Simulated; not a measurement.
Energy difference R1 → P1, each structure at its B3LYP-D3(BJ)/def2-TZVP stationary point, reached from a drawn start; harmonic modes at that level show minima.
P1, B3H5N3 (SMILES B1[N]BNBN1) (charge 0, multiplicity 2):
| atom | x (Å) | y (Å) | z (Å) |
|---|---|---|---|
| B | 1.5900 | 0.1886 | 0.0000 |
| N | 0.7567 | 1.3107 | 0.0000 |
| B | -0.6317 | 1.4713 | 0.0000 |
| N | -1.3046 | 0.1954 | 0.0000 |
| B | -0.6085 | -1.0539 | 0.0000 |
| N | 0.8215 | -1.0321 | 0.0000 |
| H | 2.7793 | 0.2112 | 0.0000 |
| H | -1.2068 | 2.5126 | 0.0000 |
| H | -2.3127 | 0.1901 | 0.0000 |
| H | -1.2046 | -2.0863 | 0.0000 |
| H | 1.3209 | -1.9078 | 0.0000 |
R1, B3H5N3 (SMILES [B]1NBNBN1) (charge 0, multiplicity 2):
```xyz
11

B      1.661     0.000     0.000
N      0.947     1.226     0.000
B     -0.485     1.257     0.000
N     -1.161     0.000     0.000
B     -0.485    -1.257     0.000
N      0.947    -1.226     0.000
H      1.453     2.096     0.000
H     -1.082     2.289     0.000
H     -2.168     0.000     0.000
H     -1.082    -2.289     0.000
H      1.453    -2.096     0.000
```

P less R. No zero-point or thermal terms; open shells are unrestricted.

Cores are frozen in the correlated methods. CBS(a, b) extrapolates the correlation energy as X⁻³ and adds the Hartree–Fock energy of set b.

Codes used: unnamed code (Gaussian basis) for Hartree–Fock, density functionals and correlated methods. No computed number here is a measurement.

What reaction energy does MP2/CBS(cc-pVTZ, cc-pVQZ) + ΔCCSD(T)/cc-pVTZ give?

58 kJ/mol

Give the reaction energy at the level MP2/cc-pVQZ.

80 kJ/mol

Predict the reaction energy from HF/cc-pVQZ.

37 kJ/mol

The program is a first-principles code.
